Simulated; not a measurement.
Reactions of CH$_{6}$BClGe (`B[CH](Cl)[GeH3]`).

Computed with an electronic-structure code on PBE0-D4/def2-TZVP structures; ΔE is electronic, products minus reactants. CCSD(T)/CBS adds triple-zeta CCSD(T) − MP2 to the extrapolated MP2 energy (def2 sets, frozen cores). This one scheme is used for every species. Functionals use def2-TZVPP. For Ge outer-core shells are correlated without core-valence functions, which leaves a few kJ/mol of doubt a bond. Scalar relativity is left out up to krypton. One conformer a species, not always the lowest.

```csv
reaction,MP2/CBS(def2) (eV),r2SCAN-D4 (eV),ωB97X-V (eV),PBE0-D4 (eV),CCSD(T)/CBS(def2) (eV)
`B[CH](Cl)[GeH3]` + H–F → `B[CH](F)[GeH3]` + HCl,0.58,0.25,0.29,0.32,0.45
`B[CH](Cl)[GeH3]` + `C=CS` → `BSC=C` + `Cl[CH2][GeH3]`,-0.90,-0.90,-0.89,-0.90,-0.89
`B[CH](Cl)[GeH3]` + `BO` → `BOB` + `Cl[CH2][GeH3]`,-0.87,-0.82,-0.91,-0.81,-0.89
`B[CH](Cl)[GeH3]` + `O[SiH](O)[SiH3]` → `BO[SiH](O)[SiH3]` + `Cl[CH2][GeH3]`,-1.16,-1.15,-1.22,-1.13,-1.19
```

Largest T1 diagnostic: 0.014, for `BSC=C`.

Wall times of runs on species here: PBE0-D4/def2-TZVP vibrational analysis (8 runs), 1.2 s to 1.8 min each. They ran on 2 to 4 threads of various AMD EPYC, Arm Neoverse and Intel Xeon processors (where recorded), plus one NVIDIA H100 GPU for one of the runs. Some shared hosts and GPUs; development build.
